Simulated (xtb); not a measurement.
Intended: CH3Be, doublet, geometry from GFN2-xTB (such geometries of metal compounds can be far from the true shape) (the spin is typed, not shown lowest), atoms displaced at random by about 0.06 Å a coordinate, GFN2-xTB (xtb 6.7.1).

xtb was given this input:
```
$ xtb mol.xyz --gfn 2 --chrg 0 --uhf 1 --opt --iterations 3 --json

# file mol.xyz
5

Be    -0.93219117    -0.57542192    -0.77270465
C      0.23265346     0.19789488     0.15761927
H      0.91281435    -0.53039217     0.90047225
H     -0.13372365     0.83860783     0.99648413
H      1.06126616     0.60181855    -0.42247122
```

What the program printed (banner, timings and long lists left out):

```
          :  accuracy                    1.0000000          :
          :  -> integral cutoff          0.2500000E+02      :
          :  -> integral neglect         0.1000000E-07      :
          :  -> SCF convergence          0.1000000E-05 Eh   :
          :  -> wf. convergence          0.1000000E-03 e    :
          :  Broyden damping             0.4000000          :
          :  net charge                          0          :
          :  unpaired electrons                  1          :
          ...................................................

 iter      E             dE          RMSdq      gap      omega  full diag
   1     -0.4325411 -0.432541E+00  0.171E+01    0.99       0.0  T
   2     -1.9430409 -0.151050E+01  0.193E+01    3.82       1.0  T
   3     -2.6542626 -0.711222E+00  0.115E+01    1.45       1.0  T

   *** convergence criteria cannot be satisfied within 3 iterations ***

         #    Occupation            Energy/Eh            Energy/eV
      -------------------------------------------------------------
         1        2.0000           -0.5964411             -16.2300
         2        2.0000           -0.4838749             -13.1669
         3        2.0000           -0.4498511             -12.2411
         4        2.0000           -0.3600086              -9.7963
         5        1.0000            0.0004405               0.0120 (HOMO)
         6                          0.0538470               1.4653 (LUMO)
         7                          0.1467894               3.9943
ERROR STOP

Error termination. Backtrace:
         8                          0.2054640               5.5910
         9                          0.2550945               6.9415
        10                          0.2727231               7.4212
        11                          0.6616539              18.0045
      -------------------------------------------------------------
                  HL-Gap            0.0534065 Eh            1.4533 eV
             Fermi-level           -0.0763201 Eh           -2.0768 eV

########################################################################
[ERROR] Program stopped due to fatal error
-3- Single point calculation terminated
-2- xtb_calculator_singlepoint: Electronic structure method terminated
-1- scf: Self consistent charge iterator did not converge
########################################################################

abnormal termination of xtb
```

Task: Find the mistake and give the fix.

Result: --iterations 3 is too few SCF cycles. The run doesn't converge: `-1- scf: Self consistent charge iterator did not converge`. Mend: leave the default.
```diff
-$ xtb mol.xyz --gfn 2 --chrg 0 --uhf 1 --opt --iterations 3 --json
+$ xtb mol.xyz --gfn 2 --chrg 0 --uhf 1 --opt --json
```
The mended run converges to -4.22585 Eh.
